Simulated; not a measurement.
The numbers below are computed, except where a source is named.
These are the eigenvalues of the occupied orbitals of an atom or ion with whole-number occupations (hartree). Code: a radial shooting solver on a logarithmic mesh with Libxc functionals. Model: Dirac Kohn-Sham, PBE, spin-unpolarised, spherical densities, finite nucleus; Fermi nuclear charge, rms radius of each element as measured or else 0.836 A^(1/3) + 0.57 fm.

| orbital | eigenvalue |
|---|---|
| 1s1/2 | -6220.399 |
| 2s1/2 | -1236.679 |
| 2p1/2 | -1202.129 |
| 2p3/2 | -893.7856 |
| 3s1/2 | -327.2655 |
| 3p1/2 | -310.6501 |
| 3p3/2 | -236.8894 |
| 3d3/2 | -210.8340 |
| 3d5/2 | -197.5195 |
| 4s1/2 | -91.26409 |
| 4p1/2 | -83.27828 |
| 4p3/2 | -62.66048 |
| 4d3/2 | -50.17006 |
| 4d5/2 | -46.68361 |
| 4f5/2 | -30.24660 |
| 4f7/2 | -29.24164 |
| 5s1/2 | -22.86814 |
| 5p1/2 | -19.40605 |
| 5p3/2 | -13.74135 |
| 5d3/2 | -8.68919 |
| 5d5/2 | -7.86856 |
| 6s1/2 | -4.24058 |
| 6p1/2 | -3.09602 |
| 5f5/2 | -2.08240 |
| 6p3/2 | -2.07258 |
| 5f7/2 | -1.93212 |
| 6d3/2 | -0.83793 |
| 7s1/2 | -0.83693 |
| 6d5/2 | -0.76458 |

Which element is it, and in what charge state? The configuration may be excited. Open shells, if any, are shared by 2j + 1.

Answer. Z = 107, bohrium, charge +2: Bh2+ in [Rn] 5f14 6d4 7s1. The list shows which subshells hold electrons but not how many an open one holds; the 1s level, -6220.4 hartree, gives Z - s = 111.5 by -(Z - s)^2/2, which with screening and relativity narrows Z to a few neighbours, and the depths of the outer levels then fix element, charge and occupations together.

Time and hardware: the run behind this needed 0.19 s on one thread (processor not recorded).
